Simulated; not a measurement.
Basis sets compared for (HMg-mu-Me)2 (C2H8Mg2). The state is a singlet with charge 0. Geometry PBE0-D4/def2-SVP. The program on 4 threads of Intel Xeon on a shared host; times are rough, and most runs start from earlier orbitals.

```xyz
12

Mg   -0.744    0.691    0.922
H    -1.721    1.515    2.050
C    -1.477   -0.261   -0.982
Mg    0.742   -0.699   -0.918
H     1.707   -1.583   -2.010
C     1.480    0.274    0.974
H    -2.222   -0.917   -0.490
H    -1.352   -0.720   -1.982
H    -2.021    0.676   -1.212
H     1.897   -0.654    1.412
H     1.401    0.956    1.844
H     2.311    0.721    0.392
```

Binding counts from free atoms (Mg singlet, H doublet, C triplet) in the same basis, without a counterpoise term.

| level | functions | energy (Eh) | HOMO (eV) | LUMO (eV) | binding per atom (eV) | wall time |
| --- | --- | --- | --- | --- | --- | --- |
| HF/STO-3G | 36 | -473.6488 | -7.15 | 10.30 | 3.41 | 0.45 s |
| HF/6-31G | 60 | -479.5012 | -10.23 | 1.25 | 2.20 | 0.81 s |
| PBE-D4/def2-SVP | 104 | -480.5748 | -6.02 | -1.43 | 3.04 | 1.9 s |
| PBE0-D4/def2-SVP | 104 | -480.6357 | -7.22 | -0.78 | 3.02 | 2.6 s |

Problem. Estimate the rows for HF/def2-TZVP, PBE-D4/def2-TZVP, PBE0-D4/def2-TZVP.

Solution. 
```tsv
level	functions	energy (Eh)	HOMO (eV)	LUMO (eV)	binding per atom (eV)	wall time
HF/def2-TZVP	174	-479.6019	-10.18	1.43	2.28	2.4 s
PBE-D4/def2-TZVP	174	-480.8119	-6.04	-1.43	3.03	3.2 s
PBE0-D4/def2-TZVP	174	-480.8697	-7.23	-0.77	3.01	4.3 s
```
